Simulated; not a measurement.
Results of a calculation; reference values are marked as such.
Species: the protactinium ion Pa24+. Configuration: [Kr] 4d10 4f14 5s2 5p5. Level of theory: non-relativistic Kohn-Sham, TPSS, spin-polarised, spherical densities, point nucleus; open shells are filled with parallel spins first (spin-orbit coupling, left out, can overturn this in heavy ions); meta-GGA in the generalised Kohn-Sham scheme; relativity is left out, which matters for an element this heavy (a radial shooting solver on a logarithmic mesh with Libxc functionals).

Unscreened Slater integrals over Kohn-Sham orbitals (cm^-1). They are taken over the spin-up orbitals.

integral    value
F0(5p,5p)  268890
F2(5p,5p)  145900
F0(5p,5s)  272170
G1(5p,5s)  189390
F0(5p,4f)  330950
F2(5p,4f)  103850
G2(5p,4f)   30146
G4(5p,4f)   28620
F0(5s,5s)  275630
F0(5s,4f)  337220
G3(5s,4f)   30853
F0(4f,4f)  571090
F2(4f,4f)  297120
F4(4f,4f)  192490
F6(4f,4f)  140360

Derived for the open shells (J is the average intra-shell exchange parameter used in DFT+U). 5p: J = F2/5 = 29180 cm^-1.

Timing: the run behind this took 0.27 s on one thread (processor not recorded).
